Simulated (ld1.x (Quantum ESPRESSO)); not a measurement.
Configuration tests for Nb (PAW)

niobium (Nb), PAW, made with ld1.x (Quantum ESPRESSO) 7.5 (PBE, scalar-relativistic). Core [Kr], reference 4d4 5s0 5p0 (charge +1). Waves: 5s (bound, empty): rcut 2.30, rcutus 2.45 bohr; 5s channel at 3.9 Ry: rcut 2.30, rcutus 2.45 bohr; 5p (bound, empty): rcut 2.90, rcutus 3.75 bohr; 5p channel at 4.35 Ry: rcut 2.90, rcutus 3.75 bohr; 4d (bound): rcut 2.25, rcutus 2.55 bohr; 4d channel at 3.15 Ry: rcut 2.25, rcutus 2.55 bohr. Local part: all-electron potential smoothed inside 1.95 bohr (lloc = -1). Core correction: Bessel-smoothed model core inside 2.55 bohr. Augmentation charge: BESSEL, radius 2.20 bohr.

Energies are relative to the spin-unpolarised reference configuration 4d4 5s0 5p0; without spin polarisation the order of configurations can differ from experiment. Not all tests gave a result: 4 of 7 tests not solved or not reliable. Left out of the table: 4d4 5s1 5p0 (solver errors, printed error -2.7 eV); 4d3 5s2 5p0 (solver errors, printed error -11.9 eV); 4d4.5 5s0.5 5p0 (solver errors, printed error -625 meV); 4d4 5s0.5 5p0 (solver errors, printed error -695 meV).

Its overlap operator is not positive definite in a basis up to 400 Ry (lowest eigenvalue s -0.08), so the file is unfit for use: the generalised eigenproblem breaks down once the basis is large enough, and its test numbers describe a broken file.

```
valence configuration  charge  ΔE all-electron (eV)  error AE − PS (meV)
          4d3 5s0 5p0      +2                14.040                  -86
          4d2 5s0 5p0      +3                38.765                 -572
          4d5 5s0 5p0       0                -5.368                  -12
```

Levels in the configuration 4d2 5s0 5p0:

```
level  all-electron (eV)  pseudo (eV)
   4d            -30.596      -31.407
```

The ghost test of this file was not conclusive.

Cost: the run behind this took 2.8 s of wall time on one thread (processor not recorded).
